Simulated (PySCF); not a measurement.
Species: C6H9FOSi.
SMILES with atom numbers: `[CH:1]#[C:2][C@@H:3]1[CH2:4][O:5][CH2:6][C@H:7]([F:8])[SiH2:9]1` (hydrogens: H10 on C1; H11 on C3; H12, H13 on C4; H14, H15 on C6; H16 on C7; H17, H18 on Si9)

The same species was optimised twice, with GFN2-xTB and with PBE0-D3(BJ)/def2-SVP (PySCF), and the same property calculations (PySCF, gas phase) were run on both structures.

```csv
coordinate,GFN2-xTB,PBE0-D3(BJ)/def2-SVP,change
C7–Si9 (Å),1.921,1.905,-0.016
C1≡C2 (Å),1.197,1.212,+0.015
C4–O5 (Å),1.408,1.400,-0.008
C3–Si9 (Å),1.917,1.909,-0.008
C2–C3 (Å),1.443,1.450,+0.007
C7–F8 (Å),1.389,1.384,-0.005
O5–C6 (Å),1.404,1.401,-0.003
C6–C7 (Å),1.532,1.529,-0.003
C3–C4 (Å),1.541,1.544,+0.003
C2–C3–C4 (°),110.1,112.6,+2.5
C6–C7–Si9 (°),110.6,109.0,-1.6
F8–C7–Si9 (°),110.4,111.9,+1.5
C3–C4–O5 (°),113.5,112.7,-0.8
C2–C3–Si9 (°),112.1,111.3,-0.8
C4–C3–Si9 (°),109.5,108.9,-0.6
O5–C6–C7 (°),112.2,111.7,-0.5
C6–C7–F8 (°),108.5,109.0,+0.5
```

Rotational constants: A = 2490, B = 948.9, C = 731.3 MHz (GFN2-xTB) against A = 2523, B = 943.8, C = 727.6 MHz (PBE0-D3(BJ)/def2-SVP). Point groups within 0.08 Å: C1 and C1.

On the GFN2-xTB structure: HOMO (eV) -7.54 [PBE0/pcSseg-1]; LUMO (eV) 0.44 [PBE0/pcSseg-1]; dipole (D) 1.04 [PBE0/pcSseg-1]; GIAO shielding of C1 (ppm) 110.3 [PBE0/pcSseg-1]; GIAO shielding of C2 (ppm) 101.8 [PBE0/pcSseg-1]; GIAO shielding of C3 (ppm) 169.8 [PBE0/pcSseg-1]; GIAO shielding of C4 (ppm) 110.6 [PBE0/pcSseg-1]; GIAO shielding of O5 (ppm) 287.0 [PBE0/pcSseg-1]; GIAO shielding of C6 (ppm) 111.6 [PBE0/pcSseg-1]; GIAO shielding of C7 (ppm) 103.6 [PBE0/pcSseg-1]; GIAO shielding of F8 (ppm) 434.8 [PBE0/pcSseg-1].

**Question.** What do these properties become on the PBE0-D3(BJ)/def2-SVP structure?

**Answer.** 
| property | level | on GFN2-xTB | on PBE0-D3(BJ)/def2-SVP | change |
| --- | --- | --- | --- | --- |
| HOMO (eV) | PBE0/pcSseg-1 | -7.54 | -7.51 | +0.03 |
| LUMO (eV) | PBE0/pcSseg-1 | 0.44 | 0.41 | -0.03 |
| dipole (D) | PBE0/pcSseg-1 | 1.04 | 0.99 | -0.05 |
| energy, GFN2-xTB geometry as zero (kcal/mol) | PBE0/pcSseg-1 | 0.0 | -0.8 | -0.8 |
| GIAO shielding of C1 (ppm) | PBE0/pcSseg-1 | 110.3 | 108.0 | -2.3 |
| GIAO shielding of C2 (ppm) | PBE0/pcSseg-1 | 101.8 | 101.7 | -0.1 |
| GIAO shielding of C3 (ppm) | PBE0/pcSseg-1 | 169.8 | 167.7 | -2.1 |
| GIAO shielding of C4 (ppm) | PBE0/pcSseg-1 | 110.6 | 110.6 | 0.0 |
| GIAO shielding of O5 (ppm) | PBE0/pcSseg-1 | 287.0 | 287.2 | +0.2 |
| GIAO shielding of C6 (ppm) | PBE0/pcSseg-1 | 111.6 | 111.0 | -0.6 |
| GIAO shielding of C7 (ppm) | PBE0/pcSseg-1 | 103.6 | 104.1 | +0.5 |
| GIAO shielding of F8 (ppm) | PBE0/pcSseg-1 | 434.8 | 434.4 | -0.4 |

The heavy atoms differ by 0.046 Å rms after alignment. Among bonds between heavy atoms C1≡C2 and C7–Si9 change most and about equally (-0.016 to +0.015 Å). Changes are differences of the printed values. Neither structure is proved a minimum here.

Wall-clock times with 18 atoms in the input: PBE0/pcSseg-1 NMR shielding (2 runs), 46 s to 1.8 min each; PBE0-D3(BJ)/def2-SVP geometry optimisation, 2.6 min. They ran on one thread of Arm Neoverse V1 or Intel Xeon at 2.5 GHz. Each time covers all that its run computed. The hosts were shared with other jobs.
